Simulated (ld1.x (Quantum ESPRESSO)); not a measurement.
## Plane-wave convergence, TM potential for mercury (Hg)

* Element: mercury (Hg)
* Generator: ld1.x (Quantum ESPRESSO) 7.5
* Type: norm-conserving Troullier–Martins (Kleinman–Bylander form)
* Functional: PBEsol
* Relativity: fully relativistic
* Frozen core: [Xe] 4f14
* Valence charge: 12
* Reference configuration: 5d10 6s2 6p0
* Partial waves: 6s (bound): rc 2.25 bohr; 5d (bound): rc 1.80 bohr; 6p (bound, empty): rc 3.20 bohr
* Local potential: the p channel
* Core correction: none

Open shells are filled in proportion to 2j + 1 (rel_dist='average').

The pseudo-atom Hamiltonian at the reference potential is diagonalised in spherical Bessel functions j_l(qr) that vanish at 20 bohr, with q² up to the cutoff. All-electron valence levels (Ry): 6s -0.5055, 5d3/2 -0.8098, 5d5/2 -0.6746, 6p1/2 -0.1119, 6p3/2 -0.0615.

Task: How do the lowest levels (Ry) of each channel move with the cutoff, and are there ghosts?

Result:

| cutoff (Ry) | s #1 | d3/2 #1 | d3/2 #2 | d5/2 #1 | p1/2 #1 | p1/2 #2 | p3/2 #1 | f #1 | Σ f·Δε (mRy) |
| --- | --- | --- | --- | --- | --- | --- | --- | --- | --- |
| 8 | -0.4978 | 0.0667 | 0.1436 | 0.0664 | -0.0744 | 0.0547 | -0.0744 | 0.1159 | 7967.4 |
| 12 | -0.4996 | 0.0579 | 0.1044 | 0.0532 | -0.0746 | 0.0547 | -0.0746 | 0.1159 | 7849.3 |
| 21 | -0.5045 | -0.4965 | 0.0704 | -0.4418 | -0.0747 | 0.0547 | -0.0747 | 0.1159 | 2651.9 |
| 30 | -0.5053 | -0.7347 | 0.0700 | -0.6243 | -0.0747 | 0.0547 | -0.0747 | 0.1159 | 602.8 |
| 40 | -0.5054 | -0.8034 | 0.0699 | -0.6711 | -0.0747 | 0.0547 | -0.0747 | 0.1159 | 47.1 |
| 50 | -0.5055 | -0.8094 | 0.0699 | -0.6744 | -0.0747 | 0.0547 | -0.0747 | 0.1159 | 2.6 |
| 70 | -0.5055 | -0.8097 | 0.0699 | -0.6745 | -0.0747 | 0.0547 | -0.0747 | 0.1159 | 0.9 |
| 90 | -0.5055 | -0.8098 | 0.0699 | -0.6746 | -0.0747 | 0.0547 | -0.0747 | 0.1159 | 0.2 |
| 400 | -0.5055 | -0.8098 | 0.0699 | -0.6746 | -0.0747 | 0.0547 | -0.0747 | 0.1159 | 0.0 |

Result: no extra level below or beside the all-electron valence levels (s, d3/2, d5/2, p1/2, p3/2, f tested); 10 mRy is reached at 50 Ry and 1 mRy at 70 Ry.

Its largest configuration-test error is -729 meV.

Time and hardware: the run behind this needed 4.2 s of wall time on one thread (processor not recorded).
